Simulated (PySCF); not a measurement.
Po(2+) (polonium, charge +2): UHF calculation

Configuration: [Xe] 4f14 5d10 6s2 6p2, high-spin 3P determinant. All numbers are calculated (PySCF 2.14, the spin-free X2C one-electron Hamiltonian (Gaussian nucleus), in aug-cc-pVTZ-DK3 (9s8p6d3f, 84 functions)).

```json
{
  "Total energy": "-22188.336053 hartree",
  "One-electron energy": "-30262.3968 hartree",
  "Hartree (Coulomb) energy": "8480.4189 hartree",
  "Exchange energy": "-406.3582 hartree",
  "⟨S²⟩": "2.0068",
  "⟨L²⟩": "2.015",
  "Sum of ⟨r⟩": "44.45 bohr",
  "Sum of ⟨r²⟩": "52.68 bohr²",
  "Traceless quadrupole moment −½Σ⟨3z² − r²⟩ along its main axis": "2.83 e·bohr²",
  "Langevin diamagnetic susceptibility": "-41.7 ×10⁻⁶ cm³/mol"
}
```

```tsv
shell	electrons	mean orbital energy (eV)	spread (eV)	rms radius, mean of both spins (bohr)
1s α	1	-93607.4	0	0.0175
1s β	1	-93607.3	0	0.0175
2s α	1	-17072.1	0	0.0706
2s β	1	-17072.0	0	0.0706
2p α	3	-14648.6	0.024	0.0654
2p β	3	-14648.6	0.056	0.0654
3s α	1	-4232.8	0	0.180
3s β	1	-4232.8	0	0.180
3p α	3	-3529.1	0.018	0.183
3p β	3	-3529.0	0.143	0.183
3d α	5	-2792.2	0.088	0.168
3d β	5	-2792.2	0.123	0.168
4s α	1	-1039.4	0	0.393
4s β	1	-1039.3	0	0.393
4p α	3	-803.85	0.093	0.419
4p β	3	-803.69	0.312	0.419
4d α	5	-524.24	0.231	0.444
4d β	5	-524.18	0.308	0.444
4f α	7	-219.52	0.277	0.466
4f β	7	-219.47	0.340	0.466
5s α	1	-215.55	0	0.866
5s β	1	-215.19	0	0.866
5p α	3	-145.55	0.169	0.980
5p β	3	-145.20	0.699	0.980
5d α	5	-61.117	0.505	1.24
5d β	5	-60.731	0.855	1.24
6s α	1	-40.472	0	2.14
6s β	1	-35.909	0	2.14
6p α	2	-25.980	0	2.63
```

Spin-orbit coupling is strong in this species (close to jj coupling), so the high-spin LS determinant is a model state, not a physical level.

Densities and radii are taken from the X2C orbitals without a picture-change correction, which distorts them close to the nucleus.

Spin-orbit constants ζ (cm⁻¹) from the X2C one-electron operator on these orbitals: bare nucleus, nucleus screened by l(l+1)(2l+1)/3 electrons, and screened by the Breit-Pauli mean field of the electrons.

```json
{"shell": "2p", "bare": "12110000", "screened nucleus": "11820000", "mean field": "n/a"}
{"shell": "3p", "bare": "2751000", "screened nucleus": "2686000", "mean field": "n/a"}
{"shell": "3d", "bare": "420100", "screened nucleus": "370100", "mean field": "n/a"}
{"shell": "4p", "bare": "678800", "screened nucleus": "662600", "mean field": "n/a"}
{"shell": "4d", "bare": "93260", "screened nucleus": "82160", "mean field": "n/a"}
{"shell": "4f", "bare": "20260", "screened nucleus": "13500", "mean field": "n/a"}
{"shell": "5p", "bare": "126300", "screened nucleus": "123300", "mean field": "n/a"}
{"shell": "5d", "bare": "12310", "screened nucleus": "10840", "mean field": "n/a"}
{"shell": "6p", "bare": "14710", "screened nucleus": "14360", "mean field": "n/a"}
```

To first order the Landé constant is A = 7178 cm⁻¹, so the lowest level has J = 0 and lies 1.78 eV below the centre of the term. This holds in LS coupling only, and this species is close to jj coupling.
